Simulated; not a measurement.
Reactions of C2HCl3Ti, SMILES `C#[C][Ti]([Cl])([Cl])[Cl]`.

Computed with an electronic-structure code on PBE0-D4/def2-TZVP structures; ΔE is electronic, products minus reactants. CCSD(T)/CBS is the MP2 limit (def2-TZVPP, def2-QZVPP) plus CCSD(T) − MP2 in def2-TZVPP, frozen cores. This one scheme is used for every species. DFT in def2-TZVPP. Elements past krypton have def2 core potentials. For Ga, Hf, Se, Ti outer-core shells are correlated without core-valence functions, which leaves a few kJ/mol of doubt a bond. Scalar relativity is left out up to krypton. Each species was taken in one conformer, which may not be the lowest.

```
                                                                                                             reaction  ωB97X-V (kJ/mol)  PBE0-D4 (kJ/mol)  B2PLYP (kJ/mol)
              `C#[C][Ti]([Cl])([Cl])[Cl]` + `[NH2][Al]([F])[SH]` → `[SH][Ti]([Cl])([Cl])[Cl]` + `C#[C][Al]([NH2])[F]`               -21               -22              -29
                                `C#[C][Ti]([Cl])([Cl])[Cl]` + `CS[SiH2]S` → `C[S][Ti]([Cl])([Cl])[Cl]` + `C#C[SiH2]S`               -43               -45              -55
                                              `C#[C][Ti]([Cl])([Cl])[Cl]` + CH₄ → `[CH3][Ti]([Cl])([Cl])[Cl]` + `C#C`                40                49               59
                                             `C#[C][Ti]([Cl])([Cl])[Cl]` + CH₃SH → `C[S][Ti]([Cl])([Cl])[Cl]` + `C#C`               -74               -79              -81
`C#[C][Ti]([Cl])([Cl])[Cl]` + `[NH2][Ti]([OH])([OH])[OH]` → `[NH2][Ti]([Cl])([Cl])[Cl]` + `C#[C][Ti]([OH])([OH])[OH]`               -28               -23              -20
                                    `C#[C][Ti]([Cl])([Cl])[Cl]` + `COCOC=O` → `C[O][Ti]([Cl])([Cl])[Cl]` + `C#CCOC=O`              -156              -154             -154
          `C#[C][Ti]([Cl])([Cl])[Cl]` + `C[SiH2]S[SiH2][GaH2]` → `C[SiH2][S][Ti]([Cl])([Cl])[Cl]` + `C#C[SiH2][GaH2]`               -57               -57              -70
`C#[C][Ti]([Cl])([Cl])[Cl]` + `[CH3][Hf]([Cl])([Cl])[Cl]` → `[CH3][Ti]([Cl])([Cl])[Cl]` + `C#[C][Hf]([Cl])([Cl])[Cl]`               -30               -23              -19
                            `C#[C][Ti]([Cl])([Cl])[Cl]` + `C[Se][SiH2]O` → `C[Se][Ti]([Cl])([Cl])[Cl]` + `C#C[SiH2]O`               -56               -60              -73
                                    `C#[C][Ti]([Cl])([Cl])[Cl]` + `C=COC=O` → `C=C[O][Ti]([Cl])([Cl])[Cl]` + `C#CC=O`               -90               -92              -95
```

Q: Give the CCSD(T)/CBS values in the same order. (Estimate.)

A: Computed: -25, -51, 44, -83, -23, -151, -62, -27, -68, -92 kJ/mol.

Largest T1 diagnostic: 0.026, for `[SH][Ti]([Cl])([Cl])[Cl]`, so its coupled-cluster energy is less sure.

Wall-clock times of runs on species here (4 to 14 atoms): PBE0-D4/def2-TZVPP single point (28 runs), 0.25 to 12 s each on 2 to 8 threads, plus one NVIDIA H100 GPU for 4 of the runs; CCSD(T)/def2-QZVPP single point (3 runs), 4.8 to 14 s each on 2 to 4 threads; PBE0-D4/def2-TZVP relaxation (28 runs), 0.85 to 91 s each on 2 to 8 threads, plus one NVIDIA H100 GPU for 5 of the runs; PBE0-D4/def2-TZVP vibrational analysis (25 runs), 1.7 s to 3.7 min each on 2 to 8 threads, plus one NVIDIA H100 GPU for 3 of the runs. They ran on various AMD EPYC, Arm Neoverse and Intel Xeon processors (where recorded). Some hosts and some GPUs were shared, so the times are rough. The program was a development build.
